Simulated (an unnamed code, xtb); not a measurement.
**Ranking isomers of C2H6O2Si**

3 gas-phase structures of C2H6O2Si, from a drawn sample of its isomers (lower ones may exist). Each was relaxed with GFN2-xTB; where two conformers were screened, the lower at r2SCAN-D4/def2-SVP is listed:

A. `O=CC[SiH2]O`, a singlet
B. `C=C[SiH](O)O`, a singlet
C. `C[SiH2]OC=O`, a singlet

Problem. Make a reasoned guess at their ranking by r2SCAN-D4/def2-SVP single-point energy.

Solution. Calculated order at r2SCAN-D4/def2-SVP: B (0.0), C (7.2), A (19.8) kcal/mol.

Energies above the lowest of each column, in kcal/mol; the last columns are at PBE0-D3(BJ)/def2-SVP geometries (a dash: not run or not comparable):

| structure | GFN2-xTB | HF/STO-3G | r2SCAN-D4/def2-SVP | PBE0-D3(BJ)/def2-SVP | CCSD(T)/def2-SVP + ΔMP2/def2-TZVPP |
| --- | --- | --- | --- | --- | --- |
| B | 0.0 | 26.9 | 0.0 | 0.0 | 0.0 |
| C | 2.8 | 0.0 | 7.2 | 7.3 | 22.2 |
| A | 13.4 | 27.2 | 19.8 | 18.9 | – |

CCSD(T)/def2-SVP + ΔMP2/def2-TZVPP puts B lowest of those it was run on; HF/STO-3G picks C. Some further structures that were screened fall inside this span and aren't listed. Flexible structures stand in one conformer each, not always the lowest. Frequencies (PBE0-D3(BJ)/def2-SVP) were run for B, C alone. The ΔMP2 step shifts differences by up to 12.6 kcal/mol, which makes them less sure. ΔMP2 is the change of the MP2 energy from the smaller to the larger basis.

Programs: unnamed code, xtb 6.7.1.

Wall time of the runs with 11 atoms in the input: unnamed code (15 runs), 0.14 s to 1.8 min each. They ran on 2 threads of Arm Neoverse V1. Each time covers all that its run computed. The hosts were shared, and the unnamed code was a development build.
